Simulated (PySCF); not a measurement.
Spinor energies of Rn⁸¹⁺ (radon, charge +81)

Start: [He] 2s2 2p1; 2p1/2 filled at m_j = +1/2. Calculated with PySCF 2.14 in an even-tempered Gaussian basis (16 s from 76 bohr⁻², ratio 2.4; 13 p from 99 bohr⁻², ratio 2.4; 5 d from 310 bohr⁻², ratio 2.6; 4 f from 470 bohr⁻², ratio 2.6): generalised Hartree-Fock with the X2C-1e Hamiltonian and a Gaussian nucleus; one run each with spin-orbit coupling (SO) switched off, then screened by Boettger's factors.

| spinor shell | electrons | ε, spin-free (eV) | ε, screened SO (eV) | weight of nominal j (screened SO) | rms radius, screened SO (bohr) |
| --- | --- | --- | --- | --- | --- |
| 1s1/2 | 2 | -109442.0 | -109373.7 | 1.000 | 0.0168 |
| 2s1/2 | 2 | -27148.3 | -27127.1 | 1.000 | 0.0659 |
| 2p1/2 | 1 | -24692.1 | -26865.3 | 1.000 | 0.0550 |

```tsv
quantity	spin-free	screened SO
E (hartree)	-11186.43442	-11266.28811
M_J	1/2	1/2
⟨J²⟩	0.750	0.750
⟨L²⟩	2.000	2.000
⟨S²⟩	0.750	0.750
```

Each row is a mean over spinors that exchange with the open shell spreads, by up to 24.990 eV (2s1/2).

Breit and QED terms are absent; they matter most for the inner s and p1/2 levels.

Densities and radii are taken from the X2C orbitals without a picture-change correction, which distorts them close to the nucleus.

Without spin-orbit coupling the j labels of p, d and f shells carry no meaning; the spin-free column gives the mean over the occupied spinors of each nl shell.
